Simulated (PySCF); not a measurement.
Broadened absorption spectrum of CoCp(CS)2

Species: CoCp(CS)2, C7H5CoS2 (singlet state).
Geometry (PBE0-D3(BJ)/def2-SVP, Å), atoms numbered from 1 in this order:
```
atom  x, y, z in Å
Co1    0.000   -0.017   -0.661
C2     1.195    0.080    1.033
C3     0.426   -1.122    1.083
C4    -0.939   -0.754    1.059
C5    -1.014    0.680    1.027
C6     0.304    1.194    1.036
H7     2.282    0.136    1.008
H8     0.823   -2.135    1.089
H9    -1.790   -1.433    1.048
H10   -1.931    1.265    0.987
H11    0.589    2.244    0.997
C12    1.198   -0.033   -1.868
S13    2.308   -0.047   -2.951
C14   -1.193   -0.051   -1.874
S15   -2.291   -0.083   -2.969
```

Method: TDDFT B3LYP/def2-SVPD, vertical, gas phase, core orbitals frozen in the response (PySCF).

Broadening: Gaussians 0.4 eV wide at half height, area fixed by f = 4.319×10⁻⁹ ∫ε dν̃. The width is an assumption, not a result. The curve ends short of the highest state used, and states not computed would add to its high-energy end.

(E (eV), ε (L mol⁻¹ cm⁻¹)): (1.88, 0), (1.91, 0), (1.95, 0), (1.98, 0), (2.01, 0), (2.05, 0), (2.08, 0), (2.11, 1), (2.15, 1), (2.18, 1), (2.22, 2), (2.25, 3), (2.28, 3), (2.32, 4), (2.35, 5), (2.39, 6), (2.42, 7), (2.45, 7), (2.49, 8), (2.52, 8), (2.55, 9), (2.59, 11), (2.62, 15), (2.66, 22), (2.69, 32), (2.72, 48), (2.76, 82), (2.79, 123), (2.83, 207), (2.86, 302), (2.89, 433), (2.93, 681), (2.96, 934), (3.00, 1380), (3.03, 1803), (3.06, 2303), (3.10, 3079), (3.13, 3724), (3.16, 4395), (3.20, 5274), (3.23, 5869), (3.27, 6503), (3.30, 6813), (3.33, 6951), (3.37, 6851), (3.40, 6570), (3.44, 5964), (3.47, 5383), (3.50, 4742), (3.54, 3878), (3.57, 3278), (3.60, 2761), (3.64, 2246), (3.67, 2010), (3.71, 1900), (3.74, 1962)

**Question.** Where are the band maxima, and which computed states make them?

**Answer.** 371 nm (3.34 eV), ε about 7000, made up of S6 (58%) and S7 (36%) (ε in L mol⁻¹ cm⁻¹; maxima over ε = 5, shares over 10%). At its high-energy end, 3.74 eV, the curve is still rising (ε about 2000, from S7 and S12). The states used: S1 2.48 eV (f 0.0001); S2 2.79 eV (f 0.0000); S3 2.94 eV (f 0.0004); S4 3.14 eV (f 0.0053); S5 3.18 eV (f 0.0046); S6 3.31 eV (f 0.061); S7 3.41 eV (f 0.041); S8 3.45 eV (f 0.0000); S9 3.64 eV (f 0.0000); S10 3.66 eV (f 0.0001); S11 3.84 eV (f 0.0000); S12 3.97 eV (f 0.052); S13 4.31 eV (f 0.026); S14 4.34 eV (f 0.0002); S15 4.34 eV (f 0.0036).

**Question.** On this curve, what absorbance would a 10⁻⁴ mol/L sample give at 355 nm over a 1 cm path?

**Answer.** 355 nm is 3.493 eV, where ε is about 4900 L mol⁻¹ cm⁻¹, so A = ε c l ≈ 0.49 (Beer–Lambert, with the gas-phase spectrum and the assumed width).

**Question.** Coming from long wavelengths, where does ε first pass 100 L mol⁻¹ cm⁻¹?

**Answer.** At about 447 nm (2.78 eV), 0.30 eV above S1.

**Question.** What would ε be at 3.34 eV, the highest of these maxima, with half the width (0.2 eV)?

**Answer.** About 11800 L mol⁻¹ cm⁻¹ against 6960, a factor of about 1.7; a lone state at its own centre would give exactly 2.

Run time: a run of the TDDFT B3LYP/def2-SVPD calculation behind this (15 atoms in its input) took 57 s (wall time) on 2 threads of Intel Xeon 6975P-C, with a peak memory of 1.6 GiB. The host was shared with other jobs, which can slow a run.
